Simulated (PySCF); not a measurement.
C2H8AlClO3, singlet, at a GFN2-xTB geometry (such geometries of metal compounds can be far from the true shape), atoms displaced at random by about 0.03 Å a coordinate. Base run: PBE0/STO-3G, gradient (PySCF).

PySCF was given this input:
```python
from pyscf import gto, scf, dft

mol = gto.M(
    atom='''
Al   -0.457864   -0.474011    0.430243
Cl   -1.123209    1.309623    1.275282
O     0.586319   -1.421598    1.310611
H     0.991604   -1.656303    2.130795
O    -1.412995   -1.332288   -0.654732
H    -2.237213   -1.457466   -1.010859
C     1.500911   -0.791809   -1.641322
O     0.876766    0.218795   -0.887887
C     1.274779    1.593772   -1.229322
H     2.618194   -0.670541   -1.484752
H     1.165932   -1.726352   -1.246837
H     1.294700   -0.662558   -2.723948
H     1.063515    1.766875   -2.270559
H     2.320599    1.670451   -1.011248
H     0.714900    2.214601   -0.618406
''',
    basis='sto-3g',
    charge=0,
    spin=0,
    verbose=4,
)

mf = dft.RKS(mol)
mf.xc = 'pbe0'
mf.kernel()
g = mf.nuc_grad_method()
grad = g.kernel()
```

The coordinate followed is y of atom 3.

The base run was repeated with changes; each row names its change, and settings that it needs were set with it.

```json
[
 {"change": "base", "dE/dx (Eh/bohr)": "-0.011277", "net force (Eh/bohr)": "0.000100"},
 {"change": "finite difference step (bohr) = 0.01; conv_tol = 1e-11", "dE/dx (Eh/bohr)": "-0.011288", "net force (Eh/bohr)": "-"},
 {"change": "grids.level = 0; grid_response = on", "dE/dx (Eh/bohr)": "-0.012196", "net force (Eh/bohr)": "0.000000"},
 {"change": "grids.level = 1; grid_response = off", "dE/dx (Eh/bohr)": "-0.011512", "net force (Eh/bohr)": "0.000696"},
 {"change": "finite difference step (bohr) = 1e-5; conv_tol = 1e-11", "dE/dx (Eh/bohr)": "-0.011295", "net force (Eh/bohr)": "-"},
 {"change": "grids.level = 1; grid_response = on", "dE/dx (Eh/bohr)": "-0.011409", "net force (Eh/bohr)": "0.000000"},
 {"change": "finite difference step (bohr) = 0.2; conv_tol = 1e-11", "dE/dx (Eh/bohr)": "-0.008672", "net force (Eh/bohr)": "-"},
 {"change": "conv_tol = 1e-6", "dE/dx (Eh/bohr)": "-0.011277", "net force (Eh/bohr)": "0.000100"},
 {"change": "density fitting = on; auxbasis_response = off", "dE/dx (Eh/bohr)": "-0.010703", "net force (Eh/bohr)": "0.003350"},
 {"change": "conv_tol = 1e-11", "dE/dx (Eh/bohr)": "-0.011277", "net force (Eh/bohr)": "0.000100"},
 {"change": "grids.level = 5; grid_response = off", "dE/dx (Eh/bohr)": "-0.011283", "net force (Eh/bohr)": "0.000025"},
 {"change": "finite difference step (bohr) = 1e-3; conv_tol = 1e-11", "dE/dx (Eh/bohr)": "-0.011295", "net force (Eh/bohr)": "-"}
]
```

The net force is zero for an exact gradient.
